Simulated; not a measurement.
CH6AlClN2, singlet: a saddle search.

The input file, in.yaml:

```yaml
crystal:
  periodic: [false, false, false]
  atoms:
    - {symbol: Al, position_ang: [-0.090600, -0.200400, 1.328800]}
    - {symbol: N, position_ang: [1.641300, -0.875700, 0.651500]}
    - {symbol: N, position_ang: [-0.384900, 0.227700, -0.315800]}
    - {symbol: C, position_ang: [-1.293900, 0.825500, -1.256000]}
    - {symbol: H, position_ang: [0.902900, -0.377700, -0.212900]}
    - {symbol: Cl, position_ang: [-0.515600, -0.357100, 3.309800]}
    - {symbol: H, position_ang: [1.840200, -1.835700, 0.399600]}
    - {symbol: H, position_ang: [2.516800, -0.367900, 0.666600]}
    - {symbol: H, position_ang: [-2.257200, 1.087800, -0.808400]}
    - {symbol: H, position_ang: [-0.865900, 1.743300, -1.680900]}
    - {symbol: H, position_ang: [-1.493200, 0.130200, -2.082100]}
basis:
  gaussian: {orbitals: def2-SVP}
hamiltonian: {xc: pbe0, dispersion: d4}
saddle:
  max_steps: 30
  mode_guess:
    - [-0.0000, 0.0000, -0.0000]
    - [-0.0000, 0.0000, -0.0000]
    - [-0.0000, 0.0000, 0.0000]
    - [-0.0000, 0.0000, 0.0000]
    - [0.0000, -0.0000, 0.0000]
    - [0.0000, -0.0000, -0.0000]
    - [-0.0000, 0.0000, -0.0000]
    - [-0.0000, 0.0000, -0.0000]
    - [-0.0000, 0.0000, -0.0000]
    - [-0.0000, 0.0000, 0.0000]
    - [-0.0000, 0.0000, 0.0000]
```

Command:

```bash
dft run in.yaml --threads 8 --pin off --events-out ev --progress --plain --max-ram 19148MiB
```

Output of the program:

```
Error: invalid value for `saddle.mode_guess`: has no component on a free degree of freedom — its frozen components are dropped, and so is its uniform translation along each direction along which no atom is frozen; give the guess a component on an atom that moves relative to the others, or omit it for a random start direction
```

Hardware: 8 CPU threads of an Intel Xeon 6975P-C, shared host. Wall time about 0.05 s.


The program refused the input. The guess of the mode is all zeros.